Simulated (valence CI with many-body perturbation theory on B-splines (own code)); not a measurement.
**E1 transitions of Lv CXI**

Calculated by valence CI with perturbative core correlation (CI+MBPT): four valence electrons over a frozen Dirac-Fock core [He], a basis of 11 s, 11 p, 10 d, 8 f, 5 g, 2 h functions for each j, with the one-electron correlation potential Σ1, the two-electron term Σ2, the three-electron term Σ3, Breit, model QED; selected CI, second order for the rest, scaled by the run's own slope (own B-spline code, finite nucleus).

The last digits are not significant, and no measured levels were compared; by estimate large intervals hold to a few tenths of a per cent, small ones and those within an open d or f shell to about a per cent. Among the levels kept, up to 1700 cm⁻¹ of a level comes from second order outside the variational space, and about a tenth of that is noise between levels of different J, which matters for small intervals. The start configuration was taken from a lighter ion of the sequence.

Lines 51 to 100 of 471 in falling wavelength, among levels below 382150 × 10³ cm⁻¹, chosen from the strongest by gf and those to the six lowest levels. Wavelengths and rates use the calculated energies. Electric multipoles are in the length gauge with retardation, E1 and E2 with the static RPA response of the core. Weak lines are less certain than strong ones. Lines between different terms over intervals too small for the method are left out, as are lines whose strength nearly cancels. The highest levels of a list are the least certain.

Levels are named by their leading jj configuration (3d3/2^4 stands for four electrons in 3d with j = 3/2), which in mixed levels can hold well under half, so a name can repeat and another be missing. Letters in brackets count levels of one name in rising energy.

```csv
λ vac (Å),Upper,Lower,A (s⁻¹),log gf,Branch %
26.17,(2s 2p1/2^2 3d5/2) J=2,(2s^2 2p1/2 3d5/2) J=3,2.77e+10,-1.85,0.0
25.88,(2s 2p1/2^2 3p3/2) J=1,(2s^2 2p1/2 3p3/2) J=1,6.61e+09,-2.70,0.0
25.71,(2s 2p1/2^2 2p3/2) J=2,(2s^2 2p1/2 2p3/2) J=2,1.71e+10,-2.07,8.7
25.70,(2s 2p1/2^2 4s) J=0,(2s^2 2p1/2 4s) J=1,2.39e+10,-2.63,0.0
25.64,(2s 2p1/2^2 3p3/2) J=1,(2s^2 2p1/2 3p3/2) J=2,2.93e+10,-2.06,0.0
25.40,(2s 2p1/2^2 3p1/2) J=1,(2s^2 2p1/2 3p1/2) J=1,2.26e+10,-2.18,0.0
25.39,(2s 2p1/2^2 2p3/2) J=2,(2s^2 2p1/2 2p3/2) J=1,1.82e+10,-2.06,9.2
24.75,(2s 2p1/2^2 3p1/2) J=0,(2s^2 2p1/2 3p1/2) J=1,6.19e+10,-2.25,0.1
23.90,(2p1/2^2 2p3/2^2) J=2,(2s 2p1/2 2p3/2^2) J=1 [b],1.10e+10,-2.33,0.0
23.82,(2p1/2^2 2p3/2^2) J=2,(2s 2p1/2 2p3/2^2) J=1 [a],1.10e+10,-2.33,0.0
23.58,(2p1/2^2 2p3/2^2) J=2,(2s 2p1/2 2p3/2^2) J=2 [b],2.49e+10,-1.98,0.0
22.44,(2s 2p1/2 2p3/2^2) J=2 [b],(2s^2 2p3/2^2) J=2,1.79e+10,-2.17,0.0
22.22,(2s 2p1/2 2p3/2^2) J=1 [a],(2s^2 2p3/2^2) J=2,1.35e+10,-2.52,0.0
22.15,(2s 2p1/2 2p3/2^2) J=1 [b],(2s^2 2p3/2^2) J=2,1.37e+10,-2.52,0.0
22.13,(2p1/2 2p3/2^3) J=1,(2s 2p3/2^3) J=2,4.56e+10,-2.00,0.0
21.90,(2p1/2 2p3/2^3) J=2,(2s 2p3/2^3) J=2,2.90e+10,-1.98,0.0
21.90,(2s 2p1/2^2 3s) J=0,(2s^2 2p1/2 3s) J=1,1.39e+10,-3.00,0.0
19.12,(2p1/2^2 2p3/2^2) J=0,(2s 2p1/2 2p3/2^2) J=1 [b],1.07e+11,-2.23,0.0
19.07,(2p1/2^2 2p3/2^2) J=0,(2s 2p1/2 2p3/2^2) J=1 [a],1.05e+11,-2.24,0.0
18.78,(2s 2p1/2^2 2p3/2) J=1,(2s^2 2p1/2 2p3/2) J=2,7.40e+10,-1.93,0.0
18.61,(2s 2p1/2^2 2p3/2) J=1,(2s^2 2p1/2 2p3/2) J=1,1.52e+10,-2.63,0.0
16.87,(2p1/2^2 2p3/2^2) J=2,(2s 2p1/2 2p3/2^2) J=3,1.43e+11,-1.52,0.0
16.21,(2p1/2^2 2p3/2^2) J=2,(2s 2p1/2 2p3/2^2) J=2 [a],3.94e+10,-2.11,0.0
13.85,(2s 2p1/2^2 3d5/2) J=3,(2s 2p1/2^2 3p3/2) J=2,2.28e+12,-0.34,0.0
13.76,(2s 2p1/2^2 3d5/2) J=2,(2s 2p1/2^2 3p3/2) J=1,2.14e+12,-0.52,0.0
13.68,(2s^2 2p1/2 3d5/2) J=2,(2s^2 2p1/2 3p3/2) J=1,2.19e+12,-0.51,0.0
13.61,(2s^2 2p1/2 3d5/2) J=3,(2s^2 2p1/2 3p3/2) J=2,2.42e+12,-0.33,0.0
13.61,(2s^2 2p1/2 3d5/2) J=2,(2s^2 2p1/2 3p3/2) J=2,2.58e+11,-1.45,0.0
13.47,(2s 2p1/2^2 3d5/2) J=2,(2s 2p1/2^2 3p3/2) J=2,2.54e+11,-1.46,0.0
10.14,(2s^2 2p1/2 4p3/2) J=1,(2s 2p1/2^2 4p1/2) J=1,6.09e+09,-3.55,0.0
10.12,(2s^2 2p1/2 4p3/2) J=2,(2s 2p1/2^2 4p1/2) J=1,4.46e+09,-3.47,0.0
10.12,(2s^2 2p1/2 4p3/2) J=1,(2s 2p1/2^2 4p1/2) J=0,1.98e+10,-3.04,0.0
9.953,(2s 2p1/2^2 3d5/2) J=3,(2s^2 2p1/2 3d3/2) J=2,1.09e+09,-3.95,0.0
9.951,(2s 2p1/2^2 3d5/2) J=2,(2s^2 2p1/2 3d3/2) J=1,1.93e+10,-2.84,0.0
9.757,(2s 2p1/2^2 3d5/2) J=2,(2s^2 2p1/2 3d3/2) J=2,7.92e+07,-5.25,0.0
9.504,(2s^2 2p1/2 4d3/2) J=1,(2s 2p1/2^2 4s) J=0,2.81e+10,-2.94,0.0
9.384,(2s^2 2p1/2 4d3/2) J=2,(2s 2p1/2^2 4s) J=1,3.37e+09,-3.65,0.0
9.308,(2s^2 2p1/2 4d3/2) J=1,(2s 2p1/2^2 4s) J=1,8.88e+09,-3.46,0.0
7.283,(2s^2 2p1/2 4d3/2) J=1,(2s^2 2p1/2 4p1/2) J=0,3.29e+13,-0.11,0.5
7.161,(2s^2 2p1/2 4p3/2) J=1,(2s^2 2p1/2 4s) J=1,1.90e+13,-0.36,7.4
7.160,(2s^2 2p1/2 4d3/2) J=2,(2s^2 2p1/2 4p1/2) J=1,5.17e+13,0.30,4.0
7.153,(2s^2 2p1/2 4p3/2) J=2,(2s^2 2p1/2 4s) J=1,5.69e+13,0.34,21.5
7.147,(2s^2 2p1/2 4p3/2) J=1,(2s^2 2p1/2 4s) J=0,3.81e+13,-0.06,14.8
7.115,(2s^2 2p1/2 4d3/2) J=1,(2s^2 2p1/2 4p1/2) J=1,1.78e+13,-0.39,0.2
5.172,(2s 2p3/2^3) J=2,(2s 2p1/2^2 3d5/2) J=2,2.18e+04,-9.36,0.0
5.119,(2s 2p3/2^3) J=2,(2s 2p1/2^2 3d5/2) J=3,3.12e+05,-8.21,0.0
4.814,(2s 2p3/2^3) J=1,(2s 2p1/2^2 3d5/2) J=2,3.70e+05,-8.41,0.0
4.582,(2s^2 2p1/2 4s) J=1,(2p1/2 2p3/2^3) J=2,1.71e+05,-8.79,0.0
4.578,(2s^2 2p1/2 4s) J=0,(2p1/2 2p3/2^3) J=1,1.78e+05,-9.25,0.0
4.573,(2s^2 2p1/2 4s) J=1,(2p1/2 2p3/2^3) J=1,3.35e+04,-9.50,0.0
```

Cost: the run behind this took 72 s of wall time on one thread of Intel Xeon 6975P-C (Granite Rapids). The host was shared, so the time is rough.
